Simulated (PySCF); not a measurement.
## First-order multiplets

Atom-mapped SMILES (the numbers label the heavy atoms): `[CH3:1][C:2](=[O:3])[c:4]1[cH:5][cH:6][o:7][cH:8]1` (H(Xn): hydrogen on atom n).

- spin–spin couplings from B3LYP/pcJ-1 (without the spin–dipole term)
- PBE0-D3(BJ)/def2-SVP geometry
- shielding tensors at B3LYP/pcSseg-1 (GIAO)
- program: PySCF 2.14.0 with density-fitted response routines
- one computed conformer, relativity neglected, gas phase, rapidly exchanging positions averaged

References, each an isolated molecule treated in the same way: TMS for $^{1}$H (31.38 ppm) and $^{13}$C (179.24 ppm).

Spectrometer: 600 MHz for $^{1}$H. First-order analysis; couplings under 1 Hz (under 4 Hz in carbon signals) are ignored, and nearly equal couplings are merged; the smaller ones broaden or split the lines further.

(1) What pattern does H(C8) show ($^{1}$H)?

(2) What pattern does H(C5) show ($^{1}$H)?

(3) What pattern does C4 show in the proton-coupled $^{13}$C spectrum?

(4) What pattern does C8 show in the proton-coupled $^{13}$C spectrum?

Results:

(1) A doublet at δ 8.03: 1.6 Hz to H(C6) (1 × $^{1}$H, 4 bonds away). Lines in Hz from the centre (relative intensity): +0.8 (1), -0.8 (1). The outer lines are 1.6 Hz apart, the sum of the couplings kept, or 0.003 ppm at this field.

(2) A doublet at δ 6.58: 2.4 Hz to H(C6) (1 × $^{1}$H, 3 bonds away). Lines in Hz from the centre (relative intensity): +1.2 (1), -1.2 (1). The outer lines are 2.4 Hz apart, the sum of the couplings kept, or 0.004 ppm at this field.

(3) A doublet of doublets of doublets at δ 132.6: 11.3 Hz to H(C8) (1 × $^{1}$H, 2 bonds away), 5.6 Hz to H(C6) (1 × $^{1}$H, 3 bonds away), 4.7 Hz to H(C5) (1 × $^{1}$H, 2 bonds away). Lines in Hz from the centre (relative intensity): +10.8 (1), +6.1 (1), +5.2 (1), +0.5 (1), -0.5 (1), -5.2 (1), -6.1 (1), -10.8 (1). The outer lines are 21.6 Hz apart, the sum of the couplings kept, or 0.143 ppm at this field.

(4) A doublet of triplets at δ 152.6: 219.6 Hz to H(C8) (1 × $^{1}$H, 1 bond away), 6.8 Hz to H(C6) and H(C5) (2 × $^{1}$H, 3 bonds away). Lines in Hz from the centre (relative intensity): +116.6 (1), +109.8 (2), +103.0 (1), -103.0 (1), -109.8 (2), -116.6 (1). The outer lines are 233.2 Hz apart, the sum of the couplings kept, or 1.546 ppm at this field.

Unscaled 3J(H,H) at this level run about 10 % above measured values.

Wall time of the runs with 14 atoms in the input: B3LYP/pcSseg-1 NMR shielding, 18 s; B3LYP/pcJ-1 indirect spin-spin coupling, 52 s. They ran on one thread (processor not recorded). The times give a sense of scale, and aren't a controlled comparison.
